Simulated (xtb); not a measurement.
xtb input (GFN2-xTB):

```bash
xtb mol.xyz --gfn 2 --ohess tight --chrg 0 --uhf 0
```
mol.xyz:
```
4

Sb     0.02607684     0.03755081     0.89907626
F     -1.25213656    -0.88948989    -0.31412812
F     -0.19619524     1.55687433    -0.27143229
F      1.39394877    -0.61534307    -0.30689747
```

End of the output:

```
   ------------------------------------------------------------------------
    298.15    0.658802E-02    0.104325E-01    0.360909E-01   -0.256584E-01
   ------------------------------------------------------------------------

         :::::::::::::::::::::::::::::::::::::::::::::::::::::
         ::                  THERMODYNAMIC                  ::
         :::::::::::::::::::::::::::::::::::::::::::::::::::::
         :: total free energy         -16.565622848556 Eh   ::
         ::.................................................::
         :: total energy              -16.539964449211 Eh   ::
         :: zero point energy           0.003844496623 Eh   ::
         :: G(RRHO) w/o ZPVE           -0.029502895968 Eh   ::
         :: G(RRHO) contrib.           -0.025658399345 Eh   ::
         :::::::::::::::::::::::::::::::::::::::::::::::::::::

optimized geometry written to: xtbopt.xyz

           -------------------------------------------------
          | TOTAL ENERGY              -16.539964449211 Eh   |
          | TOTAL ENTHALPY            -16.529531935916 Eh   |
          | TOTAL FREE ENERGY         -16.565622848556 Eh   |
          | GRADIENT NORM               0.000036063374 Eh/α |
          | HOMO-LUMO GAP               5.264416800547 eV   |
           -------------------------------------------------

------------------------------------------------------------------------
------------------------------------------------------------------------
 total:
 SCF:
 ANC optimizer:
 analytical hessian:
```
